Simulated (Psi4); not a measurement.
HIn, triplet, geometry from GFN2-xTB (such geometries of metal compounds can be far from the true shape) (the spin is typed, not shown lowest) (core potentials on In).

Input for Psi4:
```
memory 2 GB

molecule mol {
0 3
In   -0.000000   -0.000000   -0.039441
H     0.000000    0.000000    1.932616
}

set {
  basis def2-svp
  reference uks
}

energy('b3lyp5')
print_variables()
```

Problem. What does this run give for the number of basis functions, <S^2>, nuclear repulsion energy, dipole moment?

Solution. 
```
Quantity                      Result
-------------------------  ---------
number of basis functions         31
<S^2>                          2.010
nuclear repulsion energy   5.6351 Eh
dipole moment                 0.26 D
```

These values belong to the state on which the SCF converged, which isn't shown to be the lowest.
